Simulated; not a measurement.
Problem. The mean radii <r> (bohr) of the occupied orbitals of an atom or ion are listed with their occupations. All-electron calculation, Dirac Kohn-Sham, LB94 model potential, spin-unpolarised, spherical densities, finite nucleus; Fermi nuclear charge, rms radius of each element as measured or else 0.836 A^(1/3) + 0.57 fm. Program: a radial shooting solver on a logarithmic mesh with Libxc functionals.

| orbital | occ. | <r> |
|---|---|---|
| 1s1/2 | 2 | 0.01364 |
| 2s1/2 | 2 | 0.05646 |
| 2p1/2 | 2 | 0.04565 |
| 2p3/2 | 4 | 0.05589 |
| 3s1/2 | 2 | 0.1470 |
| 3p1/2 | 2 | 0.1379 |
| 3p3/2 | 4 | 0.1563 |
| 3d3/2 | 4 | 0.1348 |
| 3d5/2 | 6 | 0.1402 |
| 4s1/2 | 2 | 0.3200 |
| 4p1/2 | 2 | 0.3179 |
| 4p3/2 | 4 | 0.3543 |
| 4d3/2 | 4 | 0.3507 |
| 4d5/2 | 6 | 0.3615 |
| 4f5/2 | 6 | 0.3493 |
| 4f7/2 | 8 | 0.3546 |
| 5s1/2 | 2 | 0.6578 |
| 5p1/2 | 2 | 0.6811 |
| 5p3/2 | 4 | 0.7546 |
| 5d3/2 | 4 | 0.8235 |
| 5d5/2 | 5 | 0.8456 |

Name the element and its charge. Open shells, if any, fill j = l - 1/2 first.

Solution. Z = 92, uranium, charge +15: U15+ in [Xe] 4f14 5d9. The 1s radius gives Z: for a bare nucleus <r> = (2 gamma + 1)/(2Z) with gamma = sqrt(1 - (Z/c)^2), 0.01349 bohr for Z = 92, and screening makes it slightly larger (0.01364 here). The occupations add up to 77, and the charge is Z minus that.

Timing: the calculation behind this took 0.33 s of wall time on one thread (processor not recorded).
